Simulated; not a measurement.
Consider the redistribution: `[SiH3][SeH]` + `CC[SiH2][SiH2]F` → `CC[Se][SiH3]` + `F[SiH2][SiH3]`.

Calculated with an electronic-structure code (gas phase, PBE0-D4/def2-TZVP geometries, no zero-point term in ΔE). CCSD(T)/CBS adds triple-zeta CCSD(T) − MP2 to the extrapolated MP2 energy (def2 sets, frozen cores). For Se outer-core shells are correlated without core-valence functions, which leaves a few kJ/mol of doubt a bond. Scalar relativity is left out up to krypton. One conformer a species, not always the lowest.

| species | CCSD(T)/def2-TZVPP energy (Eh) |
| --- | --- |
| `[SiH3][SeH]` | -2691.59067 |
| `CC[SiH2][SiH2]F` | -759.38900 |
| `CC[Se][SiH3]` | -2770.06972 |
| `F[SiH2][SiH3]` | -680.89826 |

(1) Work out ΔE.

Largest T1 diagnostic among the species: 0.012.

Results:

(1) ΔE = (-2770.06972) + (-680.89826) − (-2691.59067) − (-759.38900) = 0.01169 Eh = +30.7 kJ/mol. CCSD(T)/CBS gives +31.7 kJ/mol.

Wall-clock times of runs on species here: CCSD(T)/def2-TZVPP single point (4 runs), 10 s to 15 min each. They ran on 2 to 4 threads of Arm Neoverse V1 (where recorded). Some shared hosts; development build.
